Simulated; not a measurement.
Reactions of `C=C[Si](N)(C=C)C=C`.

Computed with an electronic-structure code on PBE0-D4/def2-TZVP structures; ΔE is electronic, products minus reactants. CBS: MP2 limit from def2 TZ/QZ plus the TZ coupled-cluster correction, frozen cores. This one scheme is used for every species, atoms too. DFT in def2-TZVPP. Open shells (•) are unrestricted, without spin–orbit coupling. Spin–orbit coupling would lower the free atoms: a little for C, Si. Elements past krypton have def2 core potentials. Bonds to In are less sure, by a few kJ/mol each and by 10 to 20 or more in all where they break to atoms, as the def2 sets lack core-valence functions. One conformer a species, not always the lowest.

```tsv
reaction	LDA (SPW92) (kJ/mol)	HF/CBS(def2) (kJ/mol)	PBE-D4 (kJ/mol)
`C=C[Si](N)(C=C)C=C` + `CNC` → `C=C[Si](N)(C=C)N(C)C` + `C=C`	-53	-43	-47
`C=C[Si](N)(C=C)C=C` → 6 C• + 11 H• + N• + Si•	8899	5785	8008
`C=C[Si](N)(C=C)C=C` + `C[N](C)[AlH][Cl]` → `C=C[Si](N)(C=C)N(C)C` + `C=[CH][AlH][Cl]`	36	37	36
`C=C[Si](N)(C=C)C=C` + `C[N](C)[InH2]` → `C=C[Si](N)(C=C)N(C)C` + `C=[CH][InH2]`	-9	-22	-8
```

(1) Give the CCSD(T)/CBS values in the same order. (Estimate.)

Largest T1 diagnostic: 0.017, for `C[N](C)[InH2]`.

Results:

(1) The program gave: -52, 7823, 35, -10 kJ/mol.

Wall-clock times of runs on species here (6 to 23 atoms): PBE-D4/def2-TZVPP single point (8 runs), 0.65 to 7.5 s each on 2 to 6 threads, plus one NVIDIA H100 GPU for 2 of the runs; PBE0-D4/def2-TZVP vibrational analysis (6 runs), 12 s to 2.5 min each on 2 to 4 threads. They ran on AMD EPYC 7R13 or Arm Neoverse V2 (where recorded). Some hosts and some GPUs were shared, and the program was a development build.
